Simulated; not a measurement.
Consider the formal exchange of groups at the Si–B bond: `COB[SiH2][SiH3]` + `OBS` → `OB(S)[SiH2][SiH3]` + `BOC`.

Program: an electronic-structure code. Geometries: PBE0-D4/def2-TZVP. ΔE: electronic, gas phase. CCSD(T)/CBS adds triple-zeta CCSD(T) − MP2 to the extrapolated MP2 energy (def2 sets, frozen cores). DFT in def2-TZVPP. B3LYP here is the variant with VWN-RPA as its local correlation; programs differ in this. One conformer a species, not always the lowest.

(1) Is it downhill or uphill in electronic energy at CCSD(T)/CBS, and by how much? (Best estimate.)

(2) What do these levels give: PBE-D4, ωB97X-V, ωB97M-V, PBE, PBE0, B3LYP, SCS-MP2/def2-TZVPP, CCSD/def2-TZVPP, MP2/def2-QZVPP, SCS-MP2/def2-QZVPP, HF/CBS(def2), CCSD/CBS(def2)? (Best estimate.)

Largest T1 diagnostic among the species: 0.015.

Answers

(1) Computed: Nearly level: ΔE = -2.6 kJ/mol.

(2) The calculation gave: PBE-D4 -1.9, ωB97X-V -1.7, ωB97M-V -2.3, PBE 1.0, PBE0 0.5, B3LYP 1.7, SCS-MP2/def2-TZVPP -2.9, CCSD/def2-TZVPP -0.7, MP2/def2-QZVPP -4.7, SCS-MP2/def2-QZVPP -3.3, HF/CBS(def2) 2.0, CCSD/CBS(def2) -1.6 kJ/mol.

The D4 term adds −4.8 kJ/mol with B3LYP and −2.6 kJ/mol with PBE0; it sums over pairs of atoms, weighted by their polarisabilities, and B3LYP, whose exchange is more repulsive, gets the larger term. In def2-TZVPP, CCSD(T) changes the Hartree–Fock value by −3.5 kJ/mol (the triples alone add −1.0 kJ/mol) and MP2 changes it by −6.1 kJ/mol.

Wall-clock times of runs on species here (6 to 14 atoms): PBE-D4/def2-TZVPP single point (4 runs), 0.85 to 3 s each; wB97X-V/def2-TZVPP single point (4 runs), 2.2 to 11 s each; MP2/def2-QZVPP single point (4 runs), 4.2 to 33 s each; CCSD(T)/def2-TZVPP single point (4 runs), 6 s to 16 min each. They ran on 2 to 4 threads of various Arm Neoverse and Intel Xeon processors (where recorded). Some hosts were shared with other jobs. The program was a development build.
